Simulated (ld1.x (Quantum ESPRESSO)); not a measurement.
**BLYP PAW dataset for Xe, scalar-relativistic all-electron reference.**

```json
{
  "Element": "xenon (Xe)",
  "Generator": "ld1.x (Quantum ESPRESSO) 7.5",
  "Type": "PAW",
  "Functional": "BLYP",
  "Relativity": "scalar-relativistic",
  "Frozen core": "[Kr] 4d10",
  "Valence charge": "8",
  "Reference configuration": "5s2 5p6",
  "Partial waves": "5s (bound): rcut 1.60, rcutus 2.00 bohr; 5s channel at -1.05 Ry: rcut 1.60, rcutus 2.00 bohr; 5p (bound): rcut 1.45, rcutus 1.75 bohr; 5p channel at -0.2 Ry: rcut 1.45, rcutus 1.75 bohr; 5d channel at 0.5 Ry: rcut 1.35, rcutus 1.75 bohr; 5d channel at 2.6 Ry: rcut 1.35, rcutus 1.75 bohr",
  "Local potential": "all-electron potential smoothed inside 2.00 bohr (lloc = -1)",
  "Core correction": "Bessel-smoothed model core inside 1.75 bohr",
  "Augmentation charge": "PSQ, inside the norm-conserving radii"
}
```

All-electron outer shells of the reference configuration (BLYP, scalar-relativistic, ld1.x):

```tsv
shell	level (eV)	outermost node (bohr)	outermost maximum (bohr)
4p	-140.98	0.36	0.69
4d	-59.17	0.34	0.75
5s	-19.61	0.85	1.63
5p	-8.05	0.92	1.91
```

Q: Is a potential produced?

A: No. ld1.x (Quantum ESPRESSO) 7.5 stopped with "new_paw_hamiltonian: negative rho": the spherical valence density built from the smooth waves and the augmentation charge turned negative at some radius.

The run behind this lasted 0.86 s of wall time on one thread (processor not recorded).
